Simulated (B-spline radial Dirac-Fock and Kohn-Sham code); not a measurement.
Calculated with a radial atomic solver, using configuration-average Dirac-Fock orbitals.

Q: This computed X-ray form factor belongs to an atom or ion in its tabulated ground configuration. Which?

| sin θ/λ (Å⁻¹) | f₀ |
| --- | --- |
| 0.15 | 9.986 |
| 0.2 | 9.976 |
| 0.35 | 9.926 |
| 0.4 | 9.904 |
| 0.7 | 9.709 |
| 0.9 | 9.525 |
| 1.6 | 8.598 |
| 4 | 4.442 |
| 6 | 2.364 |

A: Pr⁴⁹⁺, with 10 electrons in [He] 2s2 2p6. f₀ tends to the number of electrons as s goes to zero, which the first rows give only roughly, and the rate of fall reflects the nuclear charge, 59.

Q: This computed X-ray form factor belongs to an atom or ion in its tabulated ground configuration. Which?

```tsv
sin θ/λ (Å⁻¹)	f₀
0.1	60.741
0.2	59.972
0.3	58.724
0.5	54.989
1.4	31.273
1.8	23.589
2	20.847
2.5	16.418
4	10.637
```

A: Lr⁴²⁺, with 61 electrons in [Kr] 4d10 4f14 5s1. f₀ tends to the number of electrons as s goes to zero, which the first rows give only roughly, and the rate of fall reflects the nuclear charge, 103.

Q: This computed X-ray form factor belongs to an atom or ion in its tabulated ground configuration. Which?

| sin θ/λ (Å⁻¹) | f₀ |
| --- | --- |
| 0.08 | 64.583 |
| 0.1 | 64.350 |
| 0.13 | 63.909 |
| 0.21 | 62.229 |
| 0.87 | 37.326 |
| 1.02 | 32.508 |
| 1.19 | 27.963 |
| 1.39 | 23.739 |
| 2.21 | 15.010 |

A: Fr²²⁺, with 65 electrons in [Kr] 4d10 4f14 5s2 5p3. f₀ tends to the number of electrons as s goes to zero, which the first rows give only roughly, and the rate of fall reflects the nuclear charge, 87.
